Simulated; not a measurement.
Pu74+, configuration [Ar] 3d2. Calculated with a radial shooting solver on a logarithmic mesh with Libxc functionals: Dirac Kohn-Sham, PBE, spin-unpolarised, spherical densities, point nucleus; open shells are shared between the two j in proportion to 2j + 1.

Normalised radial functions P(r) = r R(r) (large component), r in bohr:

r	3s1/2	3p3/2
0.001351	0.7577	0.0238
0.001703	0.8585	0.0361
0.002148	0.9608	0.0547
0.002731	1.0608	0.0835
0.003444	1.1414	0.1247
0.004343	1.1912	0.1847
0.005477	1.1904	0.2702
0.006908	1.1144	0.3897
0.008711	0.9362	0.5514
0.01099	0.6313	0.7616
0.01385	0.1881	1.0192
0.01747	-0.3766	1.3082
0.02204	-0.9980	1.5878
0.02779	-1.5470	1.7818
0.03505	-1.8324	1.7772
0.04455	-1.6273	1.4263
0.05618	-0.8152	0.6620
0.07085	0.5058	-0.4756
0.08936	1.9424	-1.7329
0.1127	2.9127	-2.6776
0.1421	2.9834	-2.9065
0.1792	2.2254	-2.3533
0.226	1.1904	-1.4009
0.285	0.4340	-0.5843
0.3595	0.0994	-0.1582
0.4533	0.0128	-0.0251
0.5717	0.0008	-0.0021
0.721	0.0000	-0.0001

3s1/2: eigenvalue -11243.0 eV, 2 radial nodes at r = 0.0150, 0.0653 bohr, <r> = 0.136 bohr, 90 % of the charge inside 0.199 bohr. 3p3/2: eigenvalue -9816.2 eV, 1 radial node at r = 0.0647 bohr, <r> = 0.142 bohr, 90 % of the charge inside 0.212 bohr.

Time and hardware: the run behind this needed 0.11 s on one thread (processor not recorded).
